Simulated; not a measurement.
The same ligand exchange along the group S, Se, Te.

Calculated with an electronic-structure code (gas phase, PBE0-D4/def2-TZVP geometries, no zero-point term in ΔE). CBS: MP2 limit from def2 TZ/QZ plus the TZ coupled-cluster correction, frozen cores. This one scheme is used for every species. Functionals use def2-TZVPP. B3LYP here is the variant with VWN-RPA as its local correlation; programs differ in this. Elements past krypton have def2 core potentials. For Se, Te outer-core shells are correlated without core-valence functions, which leaves a few kJ/mol of doubt a bond. Scalar relativity is left out up to krypton. One conformer a species, not always the lowest.

| reaction | CCSD(T)/CBS(def2) (kJ/mol) |
| --- | --- |
| `N[SiH2]S` + `BNC` → `BN(C)[SiH2]N` + H₂S | 15 |
| `N[SiH2][SeH]` + `BNC` → `BN(C)[SiH2]N` + H₂Se | 22 |
| `N[SiH2][TeH]` + `BNC` → `BN(C)[SiH2]N` + H₂Te | ? |

(1) Fill in the missing values. (Best estimate.)

Largest T1 diagnostic: 0.012, for `BNC`.

Answers

(1) The program gave: `N[SiH2][TeH]` + `BNC` → `BN(C)[SiH2]N` + H₂Te: +18.6 kJ/mol.

Wall times of runs on species here (3 to 14 atoms): PBE0-D4/def2-TZVPP single point (8 runs), 0.25 to 3.6 s each; PBE0-D4/def2-TZVP vibrational analysis (7 runs), 1.5 s to 2 min each. They ran on 2 to 4 threads of various AMD EPYC and Arm Neoverse processors (where recorded). Some hosts were shared with other jobs. The program was a development build.
